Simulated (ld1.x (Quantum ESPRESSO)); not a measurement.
# LDA (PZ) TM semilocal dataset for plutonium, scalar-relativistic all-electron reference.

ld1.x (Quantum ESPRESSO) 7.5 input, shortened:

```
&input
   title='Pu', zed=94., rel=1, dft='PZ', iswitch=3,
   config='[Rn] 5f6 6d0 7s2 7p0'
 /
 &inputp
   pseudotype=1, tm=.true., lloc=1,
   nlcc=.false.
 /
4
6S  1  0   2.00   0.00  1.40  1.40  0.0
6D  3  2   0.00   0.00  4.15  4.15  0.0
5F  4  3   6.00   0.00  1.50  1.50  0.0
6P  2  1   6.00   0.00  2.05  2.05  0.0
 &test
   configts(1)='5f6 6s2 6p6 6d0 7s2 7p0'
 /
```

Occupied shells without a wave of their own: 7s. They enter only through the test configuration that unscreens the potential.

Calculated quality:

```json
{
  "Cutoffs needed": "110 Ry and 140 Ry (the cutoffs (Ry, on a coarse ladder) from which the occupation-weighted sum of valence levels, in a spherical-Bessel basis at the reference potential, stays within 10 and 1 mRy of its value at 400 Ry)",
  "Ghost test": "no extra level below or beside the all-electron valence levels (s, d, f, p tested); the semilocal form is local in each channel, so this says nothing of the separable form that plane-wave codes build from it (spherical-Bessel basis up to 400 Ry, 20 bohr box)",
  "Configuration tests": "1 of 9 tests not solved or not reliable; not counted: 5f6 6s2 6p6 6d0 7s1 7p1 (solver errors, printed error -1273 eV)"
}
```

Generation and tests took about 11 s on one core of a shared server CPU.
